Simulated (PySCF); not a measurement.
Species: C3H9As.
Geometry (PBE0-D3(BJ)/def2-SVP, Å), atoms numbered from 1 in this order:
```xyz
13
C3H9As angstrom
C     -1.3150   -0.0411   -1.0765
C     -0.6332   -0.4730    0.2134
C      0.8602   -0.7474    0.0743
As     1.9056    0.8664   -0.4322
H     -0.8916    0.8974   -1.4690
H     -2.3930    0.1194   -0.9248
H     -1.1982   -0.8046   -1.8625
H     -0.7937    0.2926    0.9931
H     -1.1207   -1.3877    0.5938
H      1.0388   -1.4907   -0.7210
H      1.2686   -1.1645    1.0058
H      3.2534    0.3011    0.0051
H      1.7072    1.5750    0.9070
```

Theory: PBE0-D3(BJ)/def2-SVP geometry optimisation, gas phase in PySCF.

Take the most abundant isotopes and a rigid rotor. The values belong to one conformer with, in the numbering `[CH3:1][CH2:2][CH2:3][AsH2:4]`, C1–C2–C3–As4 64°, C2–C3–As4–H 162° and 69°.

Question: What are A, B and C (cm⁻¹)?

Answer: Ia = 49.52, Ib = 231.52, Ic = 258.54 u·Å²; 505379 MHz·u·Å²/I gives 10205, 2183 and 1955 MHz, that is A = 0.34040, B = 0.07281, C = 0.06520 cm⁻¹.

Question: What kind of rotor is it?

Answer: A near-prolate asymmetric top. Ray's parameter κ = (2B − A − C)/(A − C) = -0.945; −1 is the prolate and +1 the oblate limit.

Question: What does the inertial defect say?

Answer: Not planar: Δ = Ic − Ia − Ib = -22.50 u·Å². For a rigid frame Δ = −2 Σ m c², so Σ m c² = 11.25 u·Å² lies off the ab plane: 8.22 from hydrogen and 3.03 from heavier atoms. The atom farthest from that plane is 1.49 Å away.

Question: Give the other two planar moments, Paa and Pbb, and the rms extents of the mass along the axes.

Answer: Paa = Σ m a² = (Ib + Ic − Ia)/2 = 220.27 and Pbb = Σ m b² = (Ia + Ic − Ib)/2 = 38.27 u·Å². With the mass M = 119.99 u, the rms extents √(P/M) along a, b and c are 1.35, 0.56, 0.31 Å.

Question: Where do the levels up to J = 5 lie, in MHz?

Answer: Above 0(0,0):
J = 1: 1(0,1) 4138, 1(1,1) 12160, 1(1,0) 12388
J = 2: 2(0,2) 12408, 2(1,2) 20207, 2(1,1) 20891, 2(2,1) 44957, 2(2,0) 44962
J = 3: 3(0,3) 24802, 3(1,3) 32274, 3(1,2) 33643, 3(2,2) 57370, 3(2,1) 57394, 3(3,1) 98053, 3(3,0) 98053
J = 4: 4(0,4) 41304, 4(1,4) 48359, 4(1,3) 50640, 4(2,3) 73917, 4(2,2) 73989, 4(3,2) 114613, 4(3,1) 114614, 4(4,1) 171557, 4(4,0) 171557
J = 5: 5(0,5) 61897, 5(1,5) 68457, 5(1,4) 71877, 5(2,4) 94594, 5(2,3) 94761, 5(3,3) 135317, 5(3,2) 135319, 5(4,2) 192256, 5(4,1) 192256, 5(5,1) 265470, 5(5,0) 265470

Question: Which types of transition are allowed, and where do some lines up to J = 2 fall?

Answer: The dipole components are |μa| = 0.77 D, |μb| = 0.81 D, |μc| = 0.04 D. The squared components, which scale the intensities, stand as 0.91 : 1.00 : 0.00 (a : b : c). Some lines, for components of 0.1 D or more:

```csv
type,branch,"J(Ka,Kc)",MHz,lower level (cm⁻¹)
a,R,"1(0,1) ← 0(0,0)",4138,0.000
a,R,"2(1,2) ← 1(1,1)",8047,0.406
b,Q,"1(1,0) ← 1(0,1)",8250,0.138
a,R,"2(0,2) ← 1(0,1)",8270,0.138
b,Q,"2(1,1) ← 2(0,2)",8483,0.414
a,R,"2(1,1) ← 1(1,0)",8503,0.413
b,R,"1(1,1) ← 0(0,0)",12160,0.000
b,Q,"2(2,0) ← 2(1,1)",24071,0.697
b,Q,"2(2,1) ← 2(1,2)",24750,0.674
b,R,"2(2,0) ← 1(1,1)",32802,0.406
```

Question: Estimate the classical rotational partition function at 100 K, 200 K and 298.15 K.

Answer: Point group C1, symmetry number σ = 1; q = (√π/σ)·√((kT/h)³/(ABC)), k/h = 20836.6 MHz/K: 25500 at 100 K, 72300 at 200 K, 132000 at 298.15 K.

Whether it is a minimum is left open (no frequencies). Constants of a rigid frame at the computed geometry: no zero-point averaging, no centrifugal distortion. A rigid rotor knows nothing of internal rotation, which can split or shift real lines. Quadrupole hyperfine structure (75As) is left out.

Hardware: one thread of an Arm Neoverse V2, no GPU, shared host with 32 logical CPUs at a one-minute load of 13. Cost: 17 s of wall time, 0.51 GiB resident at most. These figures are those of the optimisation.
